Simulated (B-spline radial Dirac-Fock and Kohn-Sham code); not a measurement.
**X-ray scattering factor of Pu⁴⁶⁺**

System: plutonium as Pu⁴⁶⁺ in the configuration [Kr] 4d10 4f2.

Method: configuration-average Dirac-Fock orbitals. Computed with a radial B-spline solver. f₀ is the Fourier transform of the spherical electron density, S the Waller-Hartree incoherent function, and s = sin θ/λ. The electron scattering factor follows from the Mott-Bethe formula f_e = 0.023934 Å⁻¹·(Z − f₀)/s².

```
s (Å⁻¹)      f₀       S  f_e (Å)
      0  48.000   0.000        –
   0.04  47.970   0.024  688.558
   0.05  47.952   0.037  440.841
   0.07  47.907   0.073  225.142
   0.09  47.846   0.121  136.376
   0.11  47.770   0.180   91.443
   0.14  47.629   0.291   56.625
   0.18  47.389   0.479   34.432
   0.22  47.092   0.710   23.196
   0.28  46.542   1.134   14.488
   0.36  45.627   1.830    8.933
   0.45  44.372   2.768    5.866
   0.57  42.384   4.213    3.802
   0.72  39.526   6.216    2.515
   0.92  35.374   9.000    1.658
   1.16  30.408  12.238    1.131
   1.46  24.972  15.932    0.775
   1.85  19.825  20.168    0.519
   2.34  15.995  24.671    0.341
   2.95  13.171  28.972    0.222
   3.74  10.196  32.853    0.143
   4.72   7.268  36.209    0.093
   5.97   5.322  39.245    0.060
```

f₀ starts at the number of electrons, 48, and has fallen to half at s ≈ 1.53 Å⁻¹. The sum of ⟨r²⟩ over the electrons is 2.583 bohr². For an ion f_e diverges as s goes to zero, because of the net charge.
